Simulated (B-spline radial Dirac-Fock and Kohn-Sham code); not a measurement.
## Compton profile of Db¹⁰¹⁺

System: the Db¹⁰¹⁺ ion in the configuration [He] 2s2 (predicted ground configuration).

The computed values come from a radial atomic solver: the impulse approximation on configuration-average Dirac-Fock orbitals. pz is in atomic units of momentum; subshell profiles are per electron, for a selection of subshells; open shells are spread over both j values by their weights.

| pz | J total | J 1s1/2 | J 2s1/2 |
| --- | --- | --- | --- |
| 10 | 0.04608 | 0.00577 | 0.0173 |
| 15 | 0.03895 | 0.00565 | 0.0138 |
| 20 | 0.03139 | 0.00547 | 0.0102 |
| 30 | 0.01916 | 0.00502 | 0.00455 |
| 40 | 0.01241 | 0.00448 | 0.00172 |
| 60 | 0.007760 | 0.00335 | 0.000528 |
| 100 | 0.004166 | 0.00166 | 0.000424 |

**Question.** What is the peak value J(0), and which subshell contributes most to it?

**Answer.** J(0) = 0.05317. The 2s1/2 subshell gives the largest part, 78 %.

Mean momentum ⟨p⟩ by subshell (a.u.): 1s1/2 149, 2s1/2 54.6.
